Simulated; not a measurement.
Values are calculated unless marked as measured or tabulated.
Og, 118 electrons, occupied as [Rn] 5f14 6d9.5 7s2 7p6 7d0.5 (fractional occupations, a model configuration).

Level of theory: Dirac Kohn-Sham, PBE, spin-unpolarised, spherical densities, finite nucleus; open shells fill j = l - 1/2 first; Fermi nuclear charge, rms radius 6.14 fm (estimated from 0.836 A^(1/3) + 0.57 fm) (a radial shooting solver on a logarithmic mesh with Libxc functionals).

Energy parts (eV):
| part | energy |
|---|---|
| total | -1492319.59 |
| kinetic | 2280796.00 |
| electron-nucleus | -4270813.92 |
| Hartree | 519067.26 |
| exchange-correlation | -21368.93 |

Orbitals (lengths in bohr, moments of r in powers of bohr; <r^-3> diverges for s and p1/2):
orbital	occ.	eigenvalue (eV)	<r>	<r^-3>	small-component weight
1s1/2	2	-221558.1	0.008827	-	2.36e-01
2s1/2	2	-46277.10	0.03613	-	5.92e-02
2p1/2	2	-45394.43	0.02738	-	6.05e-02
2p3/2	4	-30619.83	0.04195	91140	4.34e-02
3s1/2	2	-12570.62	0.09677	-	2.09e-02
3p1/2	2	-12077.64	0.08867	-	2.11e-02
3p3/2	4	-8471.503	0.1147	25450	1.60e-02
3d3/2	4	-7638.898	0.09740	4629	1.60e-02
3d5/2	6	-7069.220	0.1042	2923	1.50e-02
4s1/2	2	-3703.472	0.2079	-	8.25e-03
4p1/2	2	-3447.635	0.2025	-	8.24e-03
4p3/2	4	-2401.730	0.2492	7658	6.28e-03
4d3/2	4	-1991.488	0.2400	1377	6.04e-03
4d5/2	6	-1833.660	0.2518	834.5	5.67e-03
4f5/2	6	-1297.812	0.2306	230.9	5.30e-03
4f7/2	8	-1250.581	0.2361	206.6	5.15e-03
5s1/2	2	-1026.448	0.4077	-	3.23e-03
5p1/2	2	-906.5693	0.4112	-	3.14e-03
5p3/2	4	-595.3359	0.4998	2277	2.33e-03
5d3/2	4	-417.5650	0.5220	377.1	2.08e-03
5d5/2	6	-375.4487	0.5467	223.7	1.93e-03
5f5/2	6	-162.0400	0.6059	49.37	1.51e-03
5f7/2	8	-152.2439	0.6199	43.50	1.45e-03
6s1/2	2	-222.9945	0.8057	-	1.06e-03
6p1/2	2	-175.7807	0.8445	-	9.67e-04
6p3/2	4	-101.1559	1.053	517.8	6.44e-04
6d3/2	4	-43.4555	1.254	65.12	4.52e-04
6d5/2	5.5	-36.3894	1.333	36.92	4.02e-04
7s1/2	2	-30.4830	1.786	-	2.33e-04
7p1/2	2	-17.7949	2.044	-	1.75e-04
7p3/2	4	-7.8476	2.821	58.44	8.73e-05
7d3/2	0.5	-0.3971	10.54	0.4994	5.56e-06
7d5/2	0	-0.3530	11.81	0.1910	3.59e-06

The highest occupied level is 7d3/2 at -0.397 eV. Summed over all electrons, <r^2> = 161.7 bohr^2, which gives a Langevin (diamagnetic) susceptibility term of -128 x 10^-6 cm^3/mol.

Timing: the calculation behind this needed 0.27 s on one thread (processor not recorded).
